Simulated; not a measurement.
Correlation energies from several functionals, in hartree. Species: Re29+ [Kr] 4d10; Ra+ [Rn] 7s1; H 1s1; Se19+ [Ne] 3s2 3p3; Ra [Rn] 7s2. Method: non-relativistic Kohn-Sham, LDA (Slater exchange, Perdew-Wang correlation), spin-polarised, spherical densities, point nucleus; computed with a radial shooting solver on a logarithmic mesh with Libxc functionals. Every spin shell is full or empty, so the densities are truly spherical. Functionals are evaluated on that one density, not self-consistently.

functional    Re29+      Ra+           H     Se19+       Ra
PW92        -5.4170  -9.1480   -0.021698   -1.5678  -9.1831
VWN5        -5.4377  -9.1842   -0.021658   -1.5747  -9.2191
PZ          -5.4282  -9.1588   -0.021838   -1.5608  -9.1943
PBE         -2.8471  -5.4042  -0.0057148  -0.63048  -5.4260
LYP         -2.5842  -4.7332           0  -0.71955  -4.7569
PW91        -3.1356  -5.7962  -0.0063152  -0.73319  -5.8186
AM05        -5.0777  -8.6322   -0.018959   -1.4269  -8.6624
revTPSS     -2.8685  -5.4446           0  -0.64704  -5.4724
SCAN        -2.8157  -5.4419           0  -0.64557  -5.4710
B95         -3.8042  -6.7370           0  -0.88876  -6.7585

Time and hardware: 5 timed runs behind this took 0.1 to 0.47 s of wall time each (median 0.26 s), on one thread (processor not recorded).
